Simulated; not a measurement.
Results of a calculation; reference values are marked as such.
Task: Valence configurations of Ra+ (all share [Rn]). Level of theory: Dirac Kohn-Sham, PBEsol, spin-unpolarised, spherical densities, finite nucleus; open shells fill j = l - 1/2 first; Fermi nuclear charge, rms radius 5.7211 fm (a radial shooting solver on a logarithmic mesh with Libxc functionals). Order these by energy: 5f1; 7s1; 5f0.5 7s0.5; 6d0.5 7s0.5; 6d1; 7p1.

Result: From the lowest, in eV above it: 7s1 0.000; 6d0.5 7s0.5 0.701; 6d1 1.427; 7p1 2.576; 5f0.5 7s0.5 2.686; 5f1 5.380. NIST lists [Rn] 7s1 as the ground configuration; this level of theory agrees among the configurations tried. The energies are those of spherical spin-averaged densities, not of single terms.

Cost: 6 timed runs behind this took 0.16 to 0.21 s of wall time each (median 0.17 s), on one thread (processor not recorded).
